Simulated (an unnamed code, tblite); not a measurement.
Cost and result up the ladder for fac-FeCl3(THF)3 (C12H24Cl3FeO3) (43 atoms). Charge 0, multiplicity 6. Geometry: PBE-D4/def2-SVP.

```tsv
atom	x (Å)	y (Å)	z (Å)
Fe1	0.8563	-0.4067	1.3425
Cl2	2.6785	0.8763	1.7758
O3	-1.1683	-1.1278	0.5157
C4	-2.3001	-0.2198	0.5028
C5	-3.5329	-1.1129	0.5952
C6	-3.0200	-2.2373	1.5031
C7	-1.6040	-2.4418	0.9788
H8	-2.2400	0.3944	-0.4170
H9	-2.2232	0.4459	1.3880
H10	-4.4087	-0.5734	1.0071
H11	-3.8135	-1.5103	-0.4038
H12	-2.9775	-1.8910	2.5564
H13	-3.6277	-3.1619	1.4591
H14	-0.8812	-2.7956	1.7374
H15	-1.5748	-3.1349	0.1074
Cl16	-0.2864	-0.3202	3.3012
O17	1.3507	-0.5312	-0.9014
C18	0.6320	-1.4705	-1.7415
C19	1.5882	-1.8005	-2.8826
C20	2.9388	-1.7718	-2.1570
C21	2.7727	-0.5740	-1.2295
H22	-0.3189	-0.9964	-2.0542
H23	0.4038	-2.3749	-1.1388
H24	1.3564	-2.7768	-3.3523
H25	1.5488	-1.0211	-3.6735
H26	3.0688	-2.6927	-1.5521
H27	3.8092	-1.6682	-2.8335
H28	3.3418	-0.6458	-0.2841
H29	3.0330	0.3857	-1.7305
Cl30	1.7164	-2.5074	1.3666
O31	-0.0298	1.5883	0.6224
C32	0.5148	2.2316	-0.5578
C33	0.2315	3.7179	-0.3693
C34	0.4040	3.8633	1.1476
C35	-0.2511	2.5875	1.6638
H36	0.0394	1.7770	-1.4488
H37	1.6073	2.0351	-0.5915
H38	0.9224	4.3529	-0.9582
H39	-0.8075	3.9668	-0.6737
H40	1.4812	3.8598	1.4131
H41	-0.0591	4.7779	1.5658
H42	0.1799	2.2031	2.6068
H43	-1.3508	2.7013	1.7943
```

The unnamed code on 2 threads of AMD EPYC 7R13 on a shared host and a share (18 GiB) of an NVIDIA H100 80GB HBM3; xTB runs through tblite. Times are rough, summed over both states, and most runs start from the orbitals of an earlier one. No level here is sound enough to serve as a yardstick. The other state is a doublet at its own geometry.

The xTB rows come from tblite. Correlated methods freeze 35 core orbitals; core or outer-core shells of Fe are correlated, in sets that lack core-valence functions. The rows differ in basis, and correlated rows in double-zeta sets carry the largest basis error. Single mean-field runs in def2-TZVP are fitted with def2-universal-jkfit. The name describes the sextet; other states may take another shape.

Run but left out: HF/def2-SVP, r2SCAN-D4/def2-TZVP, PBE0-D4/def2-TZVP, BHLYP-D4/def2-TZVP, LC-ωPBE/def2-TZVP, B2PLYP/def2-TZVP, MP2/def2-SVP (doublet: ⟨S²⟩ 1.14 to 2.07, where a pure state has 0.75).

Correlated methods converge slowly with the basis, most of all in double-zeta sets.

xTB has no spin-polarisation term.

```csv
level,functions,wall time,doublet − sextet (eV),remarks
GFN2-xTB,120,–,-2.19,–
GFN1-xTB,144,–,-1.93,–
PBE-D4/def2-TZVP,765,28 s,0.89,spin-contaminated (⟨S²⟩ 0.89) (doublet)
RPA@PBE/def2-SVP,415,34 s,1.25,spin-contaminated (⟨S²⟩ 0.95) (doublet)
```
